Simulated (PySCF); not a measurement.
Al(F)(Me)2(NH3) (C2H9AlFN), SMILES N.[F][Al]([CH3])[CH3] (of its parts, which are bonded in the computed structure), neutral, multiplicity 1.

Geometry optimised at PBE0-D3(BJ)/def2-SVP. The structure was generated by enumeration; whether it is a known compound was not checked.

These are TDDFT-PBE/def2-SVPD in PySCF values and carry that method's errors.

Vertical excitations. Gas-phase values at a fixed geometry.

| state | energy (eV) | λ (nm) | f | main pairs |
|---|---|---|---|---|
| S1 | 4.60 | 270 | 0.018 | HOMO→LUMO 100 % |
| S2 | 5.74 | 216 | 0.049 | HOMO−1→LUMO 100 % |
| S3 | 6.15 | 202 | 0.065 | HOMO→LUMO+1 99 % |
| S4 | 6.38 | 194 | 0.001 | HOMO→LUMO+2 99 % |
| S5 | 6.43 | 193 | 0.005 | HOMO→LUMO+3 100 % |
| S6 | 6.84 | 181 | 0.000 | HOMO−2→LUMO 100 % |
| S7 | 6.88 | 180 | 0.009 | HOMO−3→LUMO 99 % |
| S8 | 7.11 | 174 | 0.035 | HOMO→LUMO+4 98 % |
| S9 | 7.15 | 174 | 0.020 | HOMO→LUMO+5 99 % |
| S10 | 7.30 | 170 | 0.019 | HOMO−1→LUMO+1 95 % |
| T1 | 4.53 | 274 | 0 | HOMO→LUMO 100 % |
| T2 | 5.63 | 220 | 0 | HOMO−1→LUMO 100 % |
| T3 | 5.98 | 207 | 0 | HOMO→LUMO+1 99 % |
| T4 | 6.30 | 197 | 0 | HOMO→LUMO+2 99 % |
Triplets are in the Tamm–Dancoff approximation, which puts them higher than full response would, so one can lie above its singlet here.
